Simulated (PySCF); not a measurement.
Members of one series of related molecules.

All values: PBE0/pcSseg-1 (PySCF) at GFN2-xTB geometries, gas phase, one conformer each.

Problem. Rank by LUMO energy, lowest first.
A. `CC(=O)C#C[C@@H]1[SiH2][C@H]1[SiH2]Cl`
B. `O=CC#C[C@@H]1[SiH2][C@H]1[SiH2]Cl`
C. `FC(F)C#C[C@@H]1[SiH2][C@@H]1[SiH2]Cl`
D. `[SiH2]1[C@@H]([SiH2]Cl)[C@@H]1C#C`
E. `N#CCC#C[C@@H]1[SiH2][C@H]1[SiH2]Cl`
F. `[C@H]1([SiH2]Cl)[SiH2][C@H]1C#CC[SiH3]`

Solution. B (-1.76 eV), A (-1.46 eV), C (-0.78 eV), E (-0.60 eV), D (-0.45 eV), F (-0.30 eV).

Problem. Rank by dipole moment, lowest first.
A. `[CH:1]#[C:2][C:3]#[C:4][C@@H:5]1[SiH2:6][C@H:7]1[SiH2:8][Cl:9]` with Si6–C7–Si8–Cl9 -86°
B. `[N:1]#[C:2][CH2:3][C:4]#[C:5][C@@H:6]1[SiH2:7][C@H:8]1[SiH2:9][Cl:10]` with Si7–C8–Si9–Cl10 -89°
C. `[O:1]=[CH:2][C:3]#[C:4][C@@H:5]1[SiH2:6][C@H:7]1[SiH2:8][Cl:9]` with Si6–C7–Si8–Cl9 29°
D. `[CH2:1]=[C:2]([CH3:3])[C:4]#[C:5][C@@H:6]1[SiH2:7][C@H:8]1[SiH2:9][Cl:10]` with Si7–C8–Si9–Cl10 -93°
E. `[SiH3:1][CH2:2][C:3]#[C:4][C@@H:5]1[SiH2:6][C@@H:7]1[SiH2:8][Cl:9]` with Si6–C7–Si8–Cl9 95°
F. `[F:1][CH:2]([F:3])[C:4]#[C:5][C@@H:6]1[SiH2:7][C@@H:8]1[SiH2:9][Cl:10]` with Si7–C8–Si9–Cl10 97°

Solution. A (1.51 D), D (1.88 D), E (2.31 D), B (2.61 D), F (3.71 D), C (5.07 D).

Problem. Rank by the lowest Hirshfeld charge on any atom, lowest value first.
A. `[C@@H]1([C@@H]([SiH2]1)C#CC(C)=O)[SiH2]Cl`
B. `[SiH2](Cl)[C@@H]1[C@@H]([SiH2]1)C#CC[SiH3]`
C. `N#CCC#C[C@@H]1[SiH2][C@H]1[SiH2]Cl`

Solution. A (-0.245 e), C (-0.225 e), B (-0.204 e).

All values together:

| SMILES | change | formula | μ (D) | HOMO (eV) | LUMO (eV) | lowest IAO charge (e) | highest IAO charge (e) | lowest Hirshfeld charge (e) | highest Hirshfeld charge (e) |
| --- | --- | --- | --- | --- | --- | --- | --- | --- | --- |
| C#C[C@@H]1[SiH2][C@H]1[SiH2]Cl | parent | C4H7ClSi2 | 1.57 | -6.86 | -0.45 | -0.646 (C) | +0.818 (Si) | -0.203 (C) | +0.341 (Si) |
| C=C(C)C#C[C@@H]1[SiH2][C@H]1[SiH2]Cl | H on C replaced by isopropenyl | C7H11ClSi2 | 1.88 | -6.23 | -0.76 | -0.646 (C) | +0.819 (Si) | -0.204 (C) | +0.341 (Si) |
| [H]/N=C\C#C[C@@H]1[SiH2][C@@H]1[SiH2]Cl | H on C replaced by CH=NH | C5H8ClNSi2 | 3.97 | -6.94 | -1.39 | -0.645 (C) | +0.818 (Si) | -0.228 (N) | +0.345 (Si) |
| FC(F)C#C[C@@H]1[SiH2][C@@H]1[SiH2]Cl | H on C replaced by CHF2 | C5H7ClF2Si2 | 3.71 | -7.19 | -0.78 | -0.644 (C) | +0.820 (Si) | -0.200 (C) | +0.345 (Si) |
| CC(=S)C#C[C@@H]1[SiH2][C@H]1[SiH2]Cl | H on C replaced by C(S)CH3 | C6H9ClSSi2 | 3.52 | -6.14 | -2.42 | -0.643 (C) | +0.819 (Si) | -0.200 (C) | +0.355 (Si) |
| [SiH3]CC#C[C@@H]1[SiH2][C@@H]1[SiH2]Cl | H on C replaced by CH2SiH3 | C5H11ClSi3 | 2.31 | -6.58 | -0.30 | -0.649 (C) | +0.820 (Si) | -0.204 (C) | +0.329 (Si) |
| C#CC#C[C@@H]1[SiH2][C@H]1[SiH2]Cl | H on C replaced by ethynyl | C6H7ClSi2 | 1.51 | -6.64 | -0.93 | -0.645 (C) | +0.819 (Si) | -0.201 (C) | +0.345 (Si) |
| CC(=O)C#C[C@@H]1[SiH2][C@H]1[SiH2]Cl | H on C replaced by COCH3 | C6H9ClOSi2 | 2.85 | -7.11 | -1.46 | -0.646 (C) | +0.821 (Si) | -0.245 (O) | +0.351 (Si) |
| O=CC#C[C@@H]1[SiH2][C@H]1[SiH2]Cl | H on C replaced by CHO | C5H7ClOSi2 | 5.07 | -7.23 | -1.76 | -0.646 (C) | +0.820 (Si) | -0.232 (O) | +0.351 (Si) |
| N#CCC#C[C@@H]1[SiH2][C@H]1[SiH2]Cl | H on C replaced by CH2CN | C6H8ClNSi2 | 2.61 | -7.02 | -0.60 | -0.647 (C) | +0.818 (Si) | -0.225 (N) | +0.343 (Si) |
| C=CCC#C[C@@H]1[SiH2][C@@H]1[SiH2]Cl | H on C replaced by allyl | C7H11ClSi2 | 2.11 | -6.59 | -0.30 | -0.647 (C) | +0.817 (Si) | -0.204 (C) | +0.329 (Si) |
| Cl[SiH2][C@@H]1[SiH2][C@H]1C#CC1CC1 | H on C replaced by cPr | C7H11ClSi2 | 2.12 | -6.36 | -0.31 | -0.648 (C) | +0.817 (Si) | -0.205 (C) | +0.340 (Si) |

Conformers: `[CH:1]#[C:2][C@@H:3]1[SiH2:4][C@H:5]1[SiH2:6][Cl:7]` with Si4–C5–Si6–Cl7 -89°; `[CH2:1]=[C:2]([CH3:3])[C:4]#[C:5][C@@H:6]1[SiH2:7][C@H:8]1[SiH2:9][Cl:10]` with Si7–C8–Si9–Cl10 -93°; `[H]/[N:1]=[CH:2]\[C:3]#[C:4][C@@H:5]1[SiH2:6][C@@H:7]1[SiH2:8][Cl:9]` with Si6–C7–Si8–Cl9 96°; `[F:1][CH:2]([F:3])[C:4]#[C:5][C@@H:6]1[SiH2:7][C@@H:8]1[SiH2:9][Cl:10]` with Si7–C8–Si9–Cl10 97°; `[CH3:1][C:2](=[S:3])[C:4]#[C:5][C@@H:6]1[SiH2:7][C@H:8]1[SiH2:9][Cl:10]` with Si7–C8–Si9–Cl10 -85°; `[SiH3:1][CH2:2][C:3]#[C:4][C@@H:5]1[SiH2:6][C@@H:7]1[SiH2:8][Cl:9]` with Si6–C7–Si8–Cl9 95°; `[CH:1]#[C:2][C:3]#[C:4][C@@H:5]1[SiH2:6][C@H:7]1[SiH2:8][Cl:9]` with Si6–C7–Si8–Cl9 -86°; `[CH3:1][C:2](=[O:3])[C:4]#[C:5][C@@H:6]1[SiH2:7][C@H:8]1[SiH2:9][Cl:10]` with Si7–C8–Si9–Cl10 32°; `[O:1]=[CH:2][C:3]#[C:4][C@@H:5]1[SiH2:6][C@H:7]1[SiH2:8][Cl:9]` with Si6–C7–Si8–Cl9 29°; `[N:1]#[C:2][CH2:3][C:4]#[C:5][C@@H:6]1[SiH2:7][C@H:8]1[SiH2:9][Cl:10]` with Si7–C8–Si9–Cl10 -89°; `[CH2:1]=[CH:2][CH2:3][C:4]#[C:5][C@@H:6]1[SiH2:7][C@@H:8]1[SiH2:9][Cl:10]` with C1–C2–C3–C4 -124°, Si7–C8–Si9–Cl10 91°; `[Cl:1][SiH2:2][C@@H:3]1[SiH2:4][C@H:5]1[C:6]#[C:7][CH:8]1[CH2:9][CH2:10]1` with Cl1–Si2–C3–Si4 -84°.

Problem. Give the shifts from the parent, `C#C[C@@H]1[SiH2][C@H]1[SiH2]Cl`.

Solution. 
```json
{"SMILES": "C=C(C)C#C[C@@H]1[SiH2][C@H]1[SiH2]Cl", "change in μ (D)": "+0.31", "change in HOMO (eV)": "+0.63", "change in LUMO (eV)": "-0.31"}
{"SMILES": "[H]/N=C\\C#C[C@@H]1[SiH2][C@@H]1[SiH2]Cl", "change in μ (D)": "+2.40", "change in HOMO (eV)": "-0.08", "change in LUMO (eV)": "-0.94"}
{"SMILES": "FC(F)C#C[C@@H]1[SiH2][C@@H]1[SiH2]Cl", "change in μ (D)": "+2.14", "change in HOMO (eV)": "-0.33", "change in LUMO (eV)": "-0.33"}
{"SMILES": "CC(=S)C#C[C@@H]1[SiH2][C@H]1[SiH2]Cl", "change in μ (D)": "+1.95", "change in HOMO (eV)": "+0.72", "change in LUMO (eV)": "-1.97"}
{"SMILES": "[SiH3]CC#C[C@@H]1[SiH2][C@@H]1[SiH2]Cl", "change in μ (D)": "+0.74", "change in HOMO (eV)": "+0.28", "change in LUMO (eV)": "+0.15"}
{"SMILES": "C#CC#C[C@@H]1[SiH2][C@H]1[SiH2]Cl", "change in μ (D)": "-0.06", "change in HOMO (eV)": "+0.22", "change in LUMO (eV)": "-0.48"}
{"SMILES": "CC(=O)C#C[C@@H]1[SiH2][C@H]1[SiH2]Cl", "change in μ (D)": "+1.28", "change in HOMO (eV)": "-0.25", "change in LUMO (eV)": "-1.01"}
{"SMILES": "O=CC#C[C@@H]1[SiH2][C@H]1[SiH2]Cl", "change in μ (D)": "+3.50", "change in HOMO (eV)": "-0.37", "change in LUMO (eV)": "-1.31"}
{"SMILES": "N#CCC#C[C@@H]1[SiH2][C@H]1[SiH2]Cl", "change in μ (D)": "+1.04", "change in HOMO (eV)": "-0.16", "change in LUMO (eV)": "-0.15"}
{"SMILES": "C=CCC#C[C@@H]1[SiH2][C@@H]1[SiH2]Cl", "change in μ (D)": "+0.54", "change in HOMO (eV)": "+0.27", "change in LUMO (eV)": "+0.15"}
{"SMILES": "Cl[SiH2][C@@H]1[SiH2][C@H]1C#CC1CC1", "change in μ (D)": "+0.55", "change in HOMO (eV)": "+0.50", "change in LUMO (eV)": "+0.14"}
```

Timing: 12 timed runs behind this (PBE0/pcSseg-1 NMR shielding; inputs of 14 to 21 atoms) took 45 s to 1.8 min of wall time each (median 75 s), on one thread of various Arm Neoverse processors. The hosts were shared with other jobs.
